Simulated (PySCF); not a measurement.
Computed with PBE-D3(BJ)/def2-TZVP // r2SCAN-D4/def2-TZVP in PySCF. Isolated molecules, 0 K electronic values unless said otherwise. 

Reference species (SMILES): `C[Si](F)(F)F` (neutral, multiplicity 1).

```json
{
  "dipole_moment": "2.31 D"
}
```

Changed species: `F[Si](F)(F)[SeH]` (whole molecule; the reference has whole molecule).

### Question
What does the change do to the dipole moment?

### Answer
the dipole moment falls by 0.81 D, to 1.50 D.
